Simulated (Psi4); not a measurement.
The Psi4 input:
```
memory 2 GB

molecule {
0 1
  C     1.52061639    0.69110205   -0.00537013
  C     0.01160357    0.83116525    0.00317706
  S    -0.76180616   -0.83788851    0.00077464
  H    -2.02039087   -0.40414507    0.00913826
  H    -0.33041049    1.34965505    0.89884698
  H    -0.33986788    1.35660473   -0.88474809
  H     1.98452811    1.67524859   -0.00399531
  H     1.85553895    0.14418625    0.87317856
  H     1.84618103    0.15106283   -0.89165625
}

set basis 6-31g*

energy('revpbe')
print_variables()
```

**Question.** Estimate the nuclear repulsion energy that REVPBE/6-31G* run with Psi4 returns for this input.

**Answer.** 107.4567 Eh

**Question.** Give the number of basis functions at the level REVPBE/6-31G*.

**Answer.** 61

**Question.** What dipole moment does REVPBE/6-31G* give?

**Answer.** 1.84 D
